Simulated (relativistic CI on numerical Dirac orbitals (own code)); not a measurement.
## Electric-dipole transitions in Cf22+

Calculated at this level of theory: Dirac-Coulomb-Breit CI, KLI orbitals optimised for each configuration, model QED (radiative potential, 1s self-energy scaled to tabulated hydrogen-like ionisation energies), unscaled Slater integrals (own radial code, finite nucleus).

Configuration list (outside the closed core [Kr] 4d10): 4f14.5s2.5p6.5d8, 4f14.5s2.5p6.5d7.5f, 4f14.5s2.5p5.5d9, 4f14.5s2.5p6.5d7.6s, 4f14.5s2.5p6.5d7.5g, 4f14.5s.5p6.5d9, 4f14.5s2.5p5.5d8.5f, 4f14.5s2.5p6.5d7.6p, 4f14.5s2.5p6.5d6.5f.6s, 4f14.5s2.5p6.5d6.6s.6p, 4f14.5s2.5p6.5d7.6d, 4f14.5s2.5p5.5d8.5g, 4f14.5s.5p6.5d8.5f, 4f14.5s2.5p5.5d8.6s, 4f14.5s2.5p6.5d7.6f, 4f14.5s2.5p6.5d7.7p, 4f14.5s2.5p6.5d7.7f, 4f14.5s2.5p6.5d7.8p, 4f13.5s2.5p6.5d9, 4f14.5s2.5p5.5d8.7s, 4f14.5s2.5p6.5d6.6s2, 4f14.5s2.5p6.5d5.5f.6s2, 4f14.5s2.5p6.5d5.5g.6s2, 4f14.5s2.5p5.5d6.5f.6s2, 4f14.5p6.5d10, 4f14.5p5.5d10.5f, 4f14.5p6.5d9.6s, 4f14.5p5.5d10.6s, 4f14.5p5.5d9.5f.6s. Double excitations out of closed p, d and f shells are left out; levels of such configurations are missing from the list, as are those of other unlisted configurations, and high levels can miss mixing partners. These lack a partner that the ground configuration has and come out too high: 4f14.5s2.5p5.5d8.5g, 4f14.5s2.5p5.5d8.7s.

```
λ vac (nm)                          Lower                            Upper   A (s⁻¹)  E lower (eV)  E upper (eV)
    5.3884      4f14.5s2.5p6.5d8 3F_2 [8]     4f14.5s2.5p5.5d9 3D°_1 [396]  3.80e+12        30.722       260.817
    5.4278      4f14.5s2.5p6.5d8 3F_3 [4]     4f14.5s2.5p5.5d9 1F°_3 [369]  1.32e+12        14.404       242.827
    5.4610      4f14.5s2.5p6.5d8 3F_3 [4]     4f14.5s2.5p5.5d9 3P°_2 [368]  1.55e+12        14.404       241.437
    5.5170      4f14.5s2.5p6.5d8 3P_2 [5]     4f14.5s2.5p5.5d9 3P°_2 [368]  2.06e+12        16.706       241.437
    5.5184      4f14.5s2.5p6.5d8 1G_4 [7]     4f14.5s2.5p5.5d9 1F°_3 [369]  3.48e+12        18.153       242.827
    5.5415      4f14.5s2.5p6.5d8 3P_1 [6]     4f14.5s2.5p5.5d9 3P°_2 [368]  1.74e+12        17.702       241.437
    5.6815      4f14.5s2.5p6.5d8 3F_2 [8]     4f14.5s2.5p5.5d9 3F°_2 [374]  3.42e+12        30.722       248.945
    6.1304      4f14.5s2.5p6.5d8 3F_4 [1]  4f14.5s2.5p6.5d7.6p 3D°_3 [296]  6.56e+11         0.000       202.244
    6.1943      4f14.5s2.5p6.5d8 3F_4 [1]  4f14.5s2.5p6.5d7.6p 3F°_4 [287]  7.60e+11         0.000       200.159
    6.6090      4f14.5s2.5p6.5d8 3F_4 [1]  4f14.5s2.5p6.5d7.6p 3G°_5 [259]  4.22e+12         0.000       187.600
    6.6206      4f14.5s2.5p6.5d8 1D_2 [2]  4f14.5s2.5p6.5d7.6p 1F°_3 [266]  3.84e+12         2.260       189.530
    6.6209      4f14.5s2.5p6.5d8 3P_0 [3]  4f14.5s2.5p6.5d7.6p 3D°_1 [275]  3.17e+12         7.616       194.878
    6.6281      4f14.5s2.5p6.5d8 1D_2 [2]  4f14.5s2.5p6.5d7.6p 3F°_2 [264]  3.13e+12         2.260       189.319
    6.6358      4f14.5s2.5p6.5d8 3F_4 [1]  4f14.5s2.5p6.5d7.5f 3F°_4 [258]  2.61e+12         0.000       186.842
    6.6433      4f14.5s2.5p6.5d8 3F_4 [1]  4f14.5s2.5p6.5d7.5f 3D°_3 [257]  3.80e+12         0.000       186.631
    6.6487      4f14.5s2.5p6.5d8 3F_3 [4]  4f14.5s2.5p6.5d7.5f 3D°_2 [290]  2.35e+12        14.404       200.882
    6.6514      4f14.5s2.5p6.5d8 3P_2 [5]  4f14.5s2.5p6.5d7.6p 3F°_3 [299]  2.60e+12        16.706       203.111
    6.6536      4f14.5s2.5p6.5d8 3P_2 [5]  4f14.5s2.5p6.5d7.5f 3S°_1 [298]  2.46e+12        16.706       203.049
    6.6661      4f14.5s2.5p6.5d8 3F_3 [4]  4f14.5s2.5p6.5d7.5f 3G°_4 [289]  2.42e+12        14.404       200.395
    6.6791      4f14.5s2.5p6.5d8 1G_4 [7]  4f14.5s2.5p6.5d7.5f 1G°_4 [301]  3.75e+12        18.153       203.784
    6.6853      4f14.5s2.5p6.5d8 1D_2 [2]  4f14.5s2.5p6.5d7.5f 1P°_1 [260]  4.37e+12         2.260       187.716
    6.6982      4f14.5s2.5p6.5d8 3F_3 [4]  4f14.5s2.5p6.5d7.5f 3F°_3 [285]  2.83e+12        14.404       199.503
    6.7082      4f14.5s2.5p6.5d8 3P_2 [5]  4f14.5s2.5p6.5d7.5f 3P°_1 [291]  1.82e+12        16.706       201.532
    6.7097      4f14.5s2.5p6.5d8 3F_4 [1]  4f14.5s2.5p6.5d7.6p 3H°_4 [252]  1.87e+12         0.000       184.783
    6.7171      4f14.5s2.5p6.5d8 1G_4 [7]  4f14.5s2.5p6.5d7.5f 1H°_5 [297]  5.80e+12        18.153       202.734
    6.7320      4f14.5s2.5p6.5d8 3P_1 [6]  4f14.5s2.5p6.5d7.5f 3D°_2 [293]  1.70e+12        17.702       201.873
    6.7445      4f14.5s2.5p6.5d8 3P_1 [6]  4f14.5s2.5p6.5d7.5f 3P°_1 [291]  3.88e+12        17.702       201.532
    6.7654      4f14.5s2.5p6.5d8 3F_3 [4]  4f14.5s2.5p6.5d7.5f 3G°_4 [280]  1.60e+12        14.404       197.666
    6.7675      4f14.5s2.5p6.5d8 3P_2 [5]  4f14.5s2.5p6.5d7.5f 3F°_2 [286]  1.97e+12        16.706       199.913
    6.7826      4f14.5s2.5p6.5d8 3P_2 [5]  4f14.5s2.5p6.5d7.5f 3F°_3 [285]  1.71e+12        16.706       199.503
    6.7949      4f14.5s2.5p6.5d8 3F_4 [1]  4f14.5s2.5p6.5d7.6p 3G°_5 [243]  3.34e+11         0.000       182.467
    6.7978      4f14.5s2.5p6.5d8 3F_2 [8]  4f14.5s2.5p6.5d7.5f 3G°_3 [311]  5.52e+12        30.722       213.110
    6.7981      4f14.5s2.5p6.5d8 1D_2 [2]  4f14.5s2.5p6.5d7.5f 1D°_2 [251]  2.00e+12         2.260       184.641
    6.8148      4f14.5s2.5p6.5d8 1S_0 [9]  4f14.5s2.5p6.5d7.6p 3D°_1 [336]  2.57e+12        37.449       219.383
    6.8193      4f14.5s2.5p6.5d8 3F_4 [1]  4f14.5s2.5p6.5d7.5f 1F°_3 [237]  7.99e+11         0.000       181.813
    6.8289      4f14.5s2.5p6.5d8 1D_2 [2]  4f14.5s2.5p6.5d7.5f 1F°_3 [248]  1.61e+12         2.260       183.818
    6.8313      4f14.5s2.5p6.5d8 3P_0 [3]  4f14.5s2.5p6.5d7.5f 1P°_1 [263]  2.08e+12         7.616       189.109
    6.8350      4f14.5s2.5p6.5d8 3F_4 [1]  4f14.5s2.5p6.5d7.5f 3G°_5 [235]  1.61e+12         0.000       181.396
    6.8636      4f14.5s2.5p6.5d8 3F_4 [1]  4f14.5s2.5p6.5d7.6p 3G°_4 [231]  4.76e+11         0.000       180.639
    6.8733      4f14.5s2.5p6.5d8 3F_3 [4]  4f14.5s2.5p6.5d7.5f 3G°_4 [274]  1.26e+12        14.404       194.790
    6.8905      4f14.5s2.5p6.5d8 3P_2 [5]  4f14.5s2.5p6.5d7.6p 3F°_3 [278]  1.01e+12        16.706       196.640
    6.9048      4f14.5s2.5p6.5d8 3F_4 [1]  4f14.5s2.5p6.5d7.5f 3F°_4 [228]  8.08e+11         0.000       179.562
    6.9067      4f14.5s2.5p6.5d8 1G_4 [7]  4f14.5s2.5p6.5d7.5f 3G°_4 [280]  9.06e+11        18.153       197.666
    7.0192      4f14.5s2.5p6.5d8 1G_4 [7]  4f14.5s2.5p6.5d7.5f 3G°_4 [274]  7.45e+11        18.153       194.790
    18.797  4f14.5s2.5p6.5d7.6s 5F_5 [10]  4f14.5s2.5p6.5d7.6p 5G°_6 [283]  7.90e+10       132.723       198.681
```

Terms are leading LS components. Brackets give the number of a level in order of energy, since labels repeat. The list gives strong lines, with weight on those to low levels, without lines whose two gauges differ by over a factor of 2.5, among the lowest 400 of 6996 levels, so that lines to higher ones, which can be the strongest, are missing. Levels whose partners in the same complex of configurations lie outside the list can be far off, and so can their lines. Rates are taken at the computed energies, electric ones in the length gauge.

At this charge energies of transitions that change n are usually good to better than 1 %, and those within a shell (Δn = 0) to a few per cent. Terms inside the open d or f shell come out 10 to 20 % too wide with unscaled integrals.

(1) From the table, what is the radiative lifetime of 4f14.5s2.5p5.5d9 3P°_2?

## Answers

(1) The listed rates from this level add up to about 5.35e+12 s⁻¹, 100 % of its decay; with all channels τ = 1.86e-13 s.

LS names give the leading component of a level, which can be under half, so a name can repeat, a term be missing and a line seem to break the LS rules.

The run behind this took 13 s on one thread of AMD EPYC 7R43 (Zen 3). The host was shared, so the time is rough.
